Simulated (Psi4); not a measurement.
C$_{4}$H$_{9}$O (SMILES CCCC[O]), doublet, geometry from GFN2-xTB, with bond 10-2 at 2.0 times its length. Base run: B3LYP/STO-3G run with Psi4 1.11.

Here is a job for Psi4.
```
memory 2 GB

molecule {
0 2
  C     2.34449256   -0.09813638   -0.00073337
  C     0.88937594   -0.48778015   -0.21704361
  C    -0.04543918    0.71839659   -0.09204646
  C    -1.50354472    0.27416734   -0.25316904
  O    -2.00858632   -0.48751152    0.68447693
  H     2.65776752    0.64052160   -0.73593568
  H     2.48402591    0.32489821    0.99135532
  H     2.98696168   -0.97020344   -0.09670548
  H     0.58443175   -1.23051715    0.52249205
  H     0.65917458   -1.38174735   -2.19864837
  H     0.08186284    1.16614618    0.89499254
  H     0.19852652    1.46432205   -0.85103369
  H    -2.14713345    1.18699457   -0.35187235
  H    -1.66133505   -0.18719037   -1.26330719
}

set basis sto-3g
set reference uks

energy('b3lyp')
print_variables()
```

Variants of this job, named by their change:

| change | ΔE vs base (mEh) | SCF cycles | grid points | basis functions | outcome |
|---|---|---|---|---|---|
| base | 0.000 | 16 | 296794 | 34 | converged |
| scf_type = cd | 1.724 | 15 | 296794 | 34 | converged |
| dft_radial_points = 99 | 0.000 | 16 | 389975 | 34 | converged |
| dft_basis_tolerance = 1e-8 | 0.000 | 16 | 293696 | 34 | converged |
| guess = huckel | 8.375 | 20 | 296794 | 34 | another SCF solution |
| e_convergence = 1e-4 | 0.000 | 16 | 296794 | 34 | converged |
| scf_initial_accelerator = none | 0.000 | 16 | 296794 | 34 | converged |
| cholesky_tolerance = 1e-6 (with scf_type cd) | 1.568 | 15 | 296794 | 34 | converged |
| dft_radial_scheme = mura | 0.000 | 16 | 301306 | 34 | converged |
| diis_max_vecs = 15 | 0.000 | 16 | 296794 | 34 | converged |
| diis_max_vecs = 3 | - | - | - | 34 | not converged |
| basis_guess = sto-3g | 0.000 | 1 | 296794 | 34 | converged |
| dft_radial_points = 50 | -0.002 | 16 | 200950 | 34 | converged |

A guess, shift, damping, solver or small numerical setting can't move a converged solution much, so rows marked as another SCF solution ended in a different state.

Open shells are given as the SCF converged; they aren't shown to be the lowest states, and a large step between rows can be another state.
